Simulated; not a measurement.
Co(tmeda)(acac)2 (C₁₆H₃₀CoN₂O₄), relaxed as a quartet with UKS PBE-D4/def2-SVP, starting from the GFN2-xTB geometry. Force threshold 0.03 eV/Å.

Single mean-field runs in def2-SVP are fitted with def2-universal-jkfit.

Start:

Cartesian coordinates in Å:
```
Co 0.116 -0.157 0.063
N 0.013 -2.435 0.333
C -0.826 -2.799 1.468
C -0.536 -3.044 -0.872
C 1.393 -2.869 0.540
C 2.154 -1.916 1.462
N 2.208 -0.562 0.914
C 3.232 -0.456 -0.117
C 2.502 0.400 1.970
H -0.840 -3.889 1.618
H -1.840 -2.452 1.285
H -0.469 -2.316 2.373
H -0.553 -4.142 -0.797
H 0.058 -2.746 -1.732
H -1.550 -2.679 -1.022
H 1.887 -2.893 -0.432
H 1.425 -3.887 0.966
H 3.169 -2.312 1.633
H 1.641 -1.868 2.424
H 4.229 -0.692 0.286
H 3.238 0.560 -0.508
H 3.009 -1.126 -0.943
H 3.478 0.200 2.436
H 2.505 1.400 1.544
H 1.721 0.358 2.725
O -1.868 -0.016 -0.472
C -2.642 0.830 0.045
C -3.787 1.349 -0.809
C -2.537 1.336 1.345
C -1.481 1.018 2.203
C -1.443 1.733 3.543
O -0.562 0.190 1.961
H -4.734 1.230 -0.288
H -3.638 2.408 -1.013
H -3.815 0.807 -1.751
H -3.269 2.056 1.676
H -2.422 1.720 4.014
H -1.150 2.770 3.387
H -0.716 1.259 4.197
O 0.740 -0.432 -1.862
C 0.447 0.375 -2.784
C 0.295 -0.189 -4.187
C 0.249 1.750 -2.630
C 0.258 2.387 -1.384
C -0.076 3.868 -1.361
O 0.519 1.832 -0.286
H 0.842 0.418 -4.905
H 0.662 -1.212 -4.218
H -0.757 -0.185 -4.464
H 0.013 2.337 -3.504
H 0.563 4.412 -2.052
H 0.058 4.257 -0.355
H -1.111 4.015 -1.664
```

```json
{"step": "1", "energy (eV)": "-65814.9747", "largest force component (eV/Å)": "1.145", "SCF passes": "32"}
{"step": "2", "energy (eV)": "-65815.3689", "largest force component (eV/Å)": "0.320", "SCF passes": "31"}
{"step": "3", "energy (eV)": "-65815.4102", "largest force component (eV/Å)": "0.135", "SCF passes": "29"}
{"step": "4", "energy (eV)": "-65815.4187", "largest force component (eV/Å)": "0.117", "SCF passes": "28"}
{"step": "5", "energy (eV)": "-65815.4281", "largest force component (eV/Å)": "0.077", "SCF passes": "27"}
{"step": "6", "energy (eV)": "-65815.4440", "largest force component (eV/Å)": "0.233", "SCF passes": "26"}
{"step": "7", "energy (eV)": "-65815.4510", "largest force component (eV/Å)": "0.258", "SCF passes": "26"}
{"step": "8", "energy (eV)": "-65815.4633", "largest force component (eV/Å)": "0.263", "SCF passes": "26"}
{"step": "9", "energy (eV)": "-65815.4749", "largest force component (eV/Å)": "0.218", "SCF passes": "27"}
{"step": "10", "energy (eV)": "-65815.4829", "largest force component (eV/Å)": "0.175", "SCF passes": "26"}
{"step": "11 (rejected)", "energy (eV)": "-65815.4822", "largest force component (eV/Å)": "0.231", "SCF passes": "28"}
{"step": "12", "energy (eV)": "-65815.4902", "largest force component (eV/Å)": "0.062", "SCF passes": "27"}
{"step": "13", "energy (eV)": "-65815.4964", "largest force component (eV/Å)": "0.170", "SCF passes": "26"}
{"step": "14", "energy (eV)": "-65815.4996", "largest force component (eV/Å)": "0.199", "SCF passes": "25"}
{"step": "15", "energy (eV)": "-65815.5021", "largest force component (eV/Å)": "0.234", "SCF passes": "27"}
{"step": "16", "energy (eV)": "-65815.5046", "largest force component (eV/Å)": "0.139", "SCF passes": "30"}
{"step": "17", "energy (eV)": "-65815.5085", "largest force component (eV/Å)": "0.206", "SCF passes": "28"}
{"step": "18", "energy (eV)": "-65815.5158", "largest force component (eV/Å)": "0.011", "SCF passes": "29"}
{"step": "19", "energy (eV)": "-65815.5174", "largest force component (eV/Å)": "0.087", "SCF passes": "26"}
{"step": "20", "energy (eV)": "-65815.5187", "largest force component (eV/Å)": "0.044", "SCF passes": "26"}
{"step": "21", "energy (eV)": "-65815.5201", "largest force component (eV/Å)": "0.045", "SCF passes": "26"}
{"step": "22", "energy (eV)": "-65815.5208", "largest force component (eV/Å)": "0.041", "SCF passes": "26"}
{"step": "23", "energy (eV)": "-65815.5212", "largest force component (eV/Å)": "0.031", "SCF passes": "26"}
{"step": "24 (rejected)", "energy (eV)": "-65815.5212", "largest force component (eV/Å)": "0.080", "SCF passes": "26"}
{"step": "25", "energy (eV)": "-65815.5215", "largest force component (eV/Å)": "0.013", "SCF passes": "27"}
```

Force components are those of the run's own axes.

End:

```xyz
53

Co    0.1057   -0.1438    0.0596
N    -0.0690   -2.3579    0.3299
C    -0.8991   -2.6330    1.5086
C    -0.6735   -2.9650   -0.8630
C     1.3246   -2.7943    0.5147
C     2.1078   -1.8400    1.4134
N     2.1709   -0.4811    0.8512
C     3.1306   -0.3805   -0.2547
C     2.4852    0.5176    1.8812
H    -0.9897   -3.7315    1.6935
H    -1.9081   -2.2096    1.3458
H    -0.4807   -2.1393    2.4039
H    -0.7482   -4.0757   -0.7671
H    -0.0711   -2.6956   -1.7494
H    -1.6850   -2.5389   -1.0028
H     1.7948   -2.8375   -0.4880
H     1.3753   -3.8293    0.9368
H     3.1312   -2.2544    1.5945
H     1.6155   -1.7671    2.4037
H     4.1750   -0.5688    0.0960
H     3.0734    0.6347   -0.6906
H     2.8749   -1.0937   -1.0587
H     3.5025    0.3565    2.3145
H     2.4348    1.5243    1.4250
H     1.7179    0.4708    2.6750
O    -1.8365   -0.0043   -0.5271
C    -2.7086    0.7173    0.0625
C    -3.9604    1.0223   -0.7387
C    -2.5880    1.2309    1.3797
C    -1.5052    0.9783    2.2552
C    -1.5400    1.5568    3.6571
O    -0.4727    0.2758    1.9733
H    -4.7019    1.6230   -0.1796
H    -3.6723    1.5658   -1.6625
H    -4.4317    0.0729   -1.0665
H    -3.4177    1.8402    1.7644
H    -2.4860    2.0806    3.8897
H    -0.6972    2.2700    3.7760
H    -1.3783    0.7473    4.3984
O     0.6401   -0.5031   -1.8788
C     0.5135    0.3628   -2.8133
C     0.5340   -0.1910   -4.2254
C     0.3746    1.7583   -2.6235
C     0.3858    2.4155   -1.3660
C     0.2894    3.9290   -1.3212
O     0.4782    1.8334   -0.2339
H     0.5083    0.5953   -5.0029
H     1.4397   -0.8159   -4.3673
H    -0.3400   -0.8614   -4.3650
H     0.2904    2.3849   -3.5223
H     0.2434    4.3940   -2.3237
H     1.1582    4.3401   -0.7671
H    -0.6150    4.2143   -0.7446
```

By distances, no bond broke or formed. The bond that changes most is Co1–N2, from 2.30 to 2.24 Å (atoms count from 1).

The force fell under the threshold at step 18, but the optimiser went on and released 0.006 eV more. No frequencies were taken in this run, so the end may be a saddle point.

It took 3.5 min on 2 threads of AMD EPYC 7R13 on a shared host and a share (18 GiB) of an NVIDIA H100 80GB HBM3.
